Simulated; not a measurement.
A set of 12 reactions (carbene extrusion), with CCSD(T)/CBS values in kJ/mol:

| reaction | ΔE |
| --- | --- |
| `CC(F)CF` → `CCF` + `[CH]F` | 381.7 |
| `CO[SiH2]C` → `CO[SiH3]` + `[CH2]` (triplet) | 483.0 |
| `B[C@@H](F)[Si@@H](N)F` → `B[SiH](N)F` + `[CH]F` | 432.5 |
| `CC(F)[SiH2]N` → `[CH]F` + `C[SiH2]N` | 351.2 |
| `[CH3][SnH]([OH])[SH]` → `[CH2]` (triplet) + `[OH][SnH2][SH]` | 477.6 |
| `COC(C)OC` → `COCOC` + `[CH2]` (triplet) | 446.5 |
| `CCC[SiH2]S` → `[CH2]` (triplet) + `CC[SiH2]S` | 438.5 |
| `BrC[SiH]1C=N1` → `Br[SiH]1C=N1` + `[CH2]` (triplet) | 323.9 |
| `[CH3][AlH][CH2]Br` → `[CH3][AlH][Br]` + `[CH2]` (triplet) | 245.0 |
| `C[SiH](N)[TeH]` → `[CH2]` (triplet) + `N[SiH2][TeH]` | 482.9 |
| `C[O][Mg][Br]` → `[CH2]` (triplet) + `[OH][Mg][Br]` | 376.4 |
| `CN(C)BN` → `CNBN` + `[CH2]` (triplet) | 412.1 |

Computed with an electronic-structure code on PBE0-D4/def2-TZVP structures; ΔE is electronic, products minus reactants. CCSD(T)/CBS adds triple-zeta CCSD(T) − MP2 to the extrapolated MP2 energy (def2 sets, frozen cores). This one scheme is used for every species. Functionals use def2-TZVPP. Triplets are unrestricted, without spin–orbit coupling. Elements past krypton have def2 core potentials. For Br, Mg, Sn, Te outer-core shells are correlated without core-valence functions, which leaves a few kJ/mol of doubt a bond. Scalar relativity is left out up to krypton. One conformer a species, not always the lowest.

(1) Give the mean, mean absolute and largest difference (level minus CCSD(T)/CBS, kJ/mol) for: r2SCAN-D4, PBE0-D4, ωB97X-V, ωB97M-V, B2PLYP, PBE, PBE0, HF/def2-TZVPP, SCS-MP2/def2-TZVPP, CCSD(T)/def2-TZVPP, SCS-MP2/def2-QZVPP, HF/CBS(def2), MP2/CBS(def2), CCSD/CBS(def2). (Best estimate.)

The largest T1 diagnostic in the set is 0.018, for `[CH]F` (customary mark 0.02).

CCSD(T)/CBS is a level of theory with its own doubt, and the functionals carry their triple-zeta basis error, so these figures describe this set and don't rank the functionals.

Answers

(1) The program gave:
```
             level    mean  mean absolute  largest
         r2SCAN-D4   -11.6           23.4     29.4
           PBE0-D4     3.4            8.6     26.0
           ωB97X-V     8.8            8.8     15.2
           ωB97M-V     1.9            3.1      8.1
            B2PLYP    -8.4            8.5    -14.2
               PBE     2.0            5.4     10.6
              PBE0    -2.6           11.3     18.6
     HF/def2-TZVPP  -126.1          126.1   -162.2
SCS-MP2/def2-TZVPP     1.5            1.8      4.2
CCSD(T)/def2-TZVPP   -10.1           10.1    -14.7
SCS-MP2/def2-QZVPP     8.2            8.2     11.0
      HF/CBS(def2)  -126.1          126.1   -161.5
     MP2/CBS(def2)    16.2           16.2     32.0
    CCSD/CBS(def2)    -9.7            9.7    -13.6
```

Wall-clock times of runs on species here (3 to 16 atoms): PBE0-D4/def2-TZVPP single point (26 runs), 0.5 to 7 s each on 2 to 4 threads, plus one NVIDIA H100 GPU for 2 of the runs; B97M-V/def2-TZVPP single point (21 runs), 1.1 to 13 s each on 2 to 4 threads, plus one NVIDIA H100 GPU for one of the runs; MP2/def2-QZVPP single point (23 runs), 4.8 to 31 s each on 2 to 4 threads, plus one NVIDIA H100 GPU for 2 of the runs; PBE0-D4/def2-TZVP vibrational analysis (21 runs), 1.9 s to 5.2 min each on 2 to 4 threads, plus one NVIDIA H100 GPU for one of the runs. They ran on various AMD EPYC, Arm Neoverse and Intel Xeon processors (where recorded). Some hosts and some GPUs were shared with other jobs. The program was a development build.
